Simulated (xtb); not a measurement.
C3H11AlO, charge -1, doublet, at the geometry of the source list (GFN-xTB shapes and energies of metal compounds can be far from the true ones) (a state made from the parent by changing its charge; the spin is typed, not shown lowest); GFN1-xTB (xtb 6.7.1).

Here is a job for xtb.
```
$ xtb mol.xyz --gfn 1 --chrg -1 --uhf 1 --json

# file mol.xyz
16

Al     0.10960000    -0.11830000    -0.09920000
C      1.11410000     1.39920000    -0.95560000
H      1.80290000     1.01080000    -1.71340000
H      1.74210000     1.95750000    -0.25210000
H      0.49810000     2.14440000    -1.47530000
C      1.07960000    -1.12560000     1.33950000
H      1.43320000    -0.50290000     2.17090000
H      1.97280000    -1.62070000     0.94490000
H      0.47390000    -1.92070000     1.78840000
C     -1.33550000    -1.05110000    -1.13940000
H     -1.96270000    -0.38920000    -1.75070000
H     -2.02020000    -1.64000000    -0.51910000
H     -0.89510000    -1.76390000    -1.84420000
O     -1.12560000     0.94590000     1.03830000
H     -2.07790000     0.97520000     0.91980000
H     -0.80930000     1.69930000     1.54730000
```

It wrote (shortened):

```
   ID    Z sym.   atoms
    1   13 Al     1
    2    6 C      2, 6, 10
    3    1 H      3-5, 7-9, 11-13, 15, 16
    4    8 O      14

           -------------------------------------------------
          |                Calculation Setup                |
           -------------------------------------------------

           -------------------------------------------------
          |                 G F N 1 - x T B                 |
           -------------------------------------------------

          ...................................................
          :                      SETUP                      :
          :.................................................:
          :  # basis functions                  48          :
          :  # atomic orbitals                  47          :
          :  # shells                           33          :
          :  # electrons                        33          :
          :  # halogen bonds                     0          :
          :  max. iterations                   250          :
          :  Hamiltonian                  GFN1-xTB          :
          :  restarted?                      false          :
          :  GBSA solvation                  false          :
          :  PC potential                    false          :
          :  electronic temp.          300.0000000     K    :
          :  accuracy                    1.0000000          :
          :  -> integral cutoff          0.2500000E+02      :
          :  -> integral neglect         0.1000000E-07      :
          :  -> SCF convergence          0.1000000E-05 Eh   :
          :  -> wf. convergence          0.2000000E-04 e    :
          :  Broyden damping             0.4000000          :
          :  net charge                         -1          :
          :  unpaired electrons                  1          :
          ...................................................

 iter      E             dE          RMSdq      gap      omega  full diag
   1    -18.4862501 -0.184863E+02  0.714E+00    1.26       0.0  T
   2    -18.5099488 -0.236987E-01  0.440E+00    1.12       1.0  T
   3    -18.4695802  0.403686E-01  0.148E+00    1.43       1.0  T
   4    -18.5200546 -0.504744E-01  0.627E-01    1.03       1.0  T
   5    -18.5246516 -0.459694E-02  0.408E-01    0.97       1.0  T
   6    -18.5334477 -0.879613E-02  0.380E-02    0.88       1.0  T
   7    -18.5334807 -0.330353E-04  0.265E-02    0.88       1.0  T
   8    -18.5335034 -0.226766E-04  0.764E-03    0.88       3.3  T
   9    -18.5335061 -0.264683E-05  0.197E-03    0.88      12.7  T
  10    -18.5335062 -0.181910E-06  0.154E-04    0.88     162.0  T
  11    -18.5335062 -0.856822E-09  0.492E-05    0.88     507.7  T

   *** convergence criteria satisfied after 11 iterations ***

         :::::::::::::::::::::::::::::::::::::::::::::::::::::
         ::                     SUMMARY                     ::
         :::::::::::::::::::::::::::::::::::::::::::::::::::::
         :: total energy             -18.340741360988 Eh    ::
         :: gradient norm              0.067176971237 Eh/a0 ::
         :: HOMO-LUMO gap              0.875955488340 eV    ::
         ::.................................................::
         :: SCC energy               -18.533506238175 Eh    ::
         :: -> electrostatic           0.135703717805 Eh    ::
         :: repulsion energy           0.197812815422 Eh    ::
         :: dispersion energy         -0.005047938235 Eh    ::
         :: halogen bond corr.         0.000000000000 Eh    ::
         :: add. restraining           0.000000000000 Eh    ::
         :: total charge              -1.000000000000 e     ::
         :::::::::::::::::::::::::::::::::::::::::::::::::::::

           -------------------------------------------------
          |                Property Printout                |
           -------------------------------------------------

    * Orbital Energies and Occupations

[...]
        17        1.0000            0.0032890               0.0895 (HOMO)
        18                          0.0354798               0.9655 (LUMO)
        19                          0.0664747               1.8089
        20                          0.0689795               1.8770
        21                          0.0799259               2.1749
        22                          0.0860950               2.3428
        23                          0.0971624               2.6439
        24                          0.0995661               2.7093
        25                          0.1120369               3.0487
        26                          0.1181130               3.2140
        27                          0.1462029               3.9784
        28                          0.1463638               3.9828
       ...                                ...                  ...
        47                          1.2176794              33.1347
      -------------------------------------------------------------
                  HL-Gap            0.0321908 Eh            0.8760 eV
             Fermi-level           -0.0389598 Eh           -1.0601 eV

  Mulliken/CM5 charges         n(s)   n(p)   n(d)
     1Al    0.11289 -0.02142   1.380  1.111  0.397
     2C    -0.27630 -0.39113   1.032  3.245  0.000
     3H    -0.01830  0.03507   1.018  0.000  0.000
     4H    -0.01419  0.03887   1.014  0.000  0.000
     5H    -0.01361  0.03891   1.014  0.000  0.000
     6C    -0.27080 -0.38531   1.028  3.242  0.000
     7H    -0.01177  0.04119   1.012  0.000  0.000
     8H    -0.01955  0.03367   1.020  0.000  0.000
     9H    -0.00956  0.04357   1.010  0.000  0.000
    10C    -0.27186 -0.38672   1.033  3.239  0.000
    11H    -0.01526  0.03745   1.015  0.000  0.000
    12H    -0.01333  0.03989   1.013  0.000  0.000
    13H    -0.02071  0.03266   1.021  0.000  0.000
    14O    -0.48809 -0.83221   1.658  4.830  0.000
    15H     0.16986  0.34277   0.830  0.000  0.000
    16H     0.16057  0.33274   0.839  0.000  0.000

Wiberg/Mayer (AO) data.
largest (>0.10) Wiberg bond orders for each atom

 ---------------------------------------------------------------------------
     #   Z sym  total        # sym  WBO       # sym  WBO       # sym  WBO
 ---------------------------------------------------------------------------
     1  13 Al   3.348 --    10 C    0.741     6 C    0.739     2 C    0.734
                            14 O    0.514
     2   6 C    3.782 --     5 H    0.947     4 H    0.944     3 H    0.944
                             1 Al   0.734
     3   1 H    1.023 --     2 C    0.944
     4   1 H    1.021 --     2 C    0.944
     5   1 H    1.014 --     2 C    0.947
     6   6 C    3.790 --     9 H    0.947     8 H    0.946     7 H    0.944
                             1 Al   0.739
     7   1 H    1.016 --     6 C    0.944
     8   1 H    1.025 --     6 C    0.946
     9   1 H    1.011 --     6 C    0.947
    10   6 C    3.788 --    11 H    0.945    12 H    0.945    13 H    0.944
                             1 Al   0.741
    11   1 H    1.019 --    10 C    0.945
    12   1 H    1.019 --    10 C    0.945
    13   1 H    1.027 --    10 C    0.944
    14   8 O    2.197 --    15 H    0.818    16 H    0.814     1 Al   0.514
    15   1 H    1.158 --    14 O    0.818    16 H    0.105
    16   1 H    1.170 --    14 O    0.814    15 H    0.105
 ---------------------------------------------------------------------------

Topologies differ in total number of bonds
Writing topology from bond orders to xtbtopo.mol

 dipole moment from electron density (au)
     X       Y       Z
  -0.4687   0.4988   0.3251  total (Debye):    1.926

           -------------------------------------------------
          | TOTAL ENERGY              -18.340741360988 Eh   |
          | GRADIENT NORM               0.067176971237 Eh/α |
          | HOMO-LUMO GAP               0.875955488340 eV   |
           -------------------------------------------------

normal termination of xtb
```
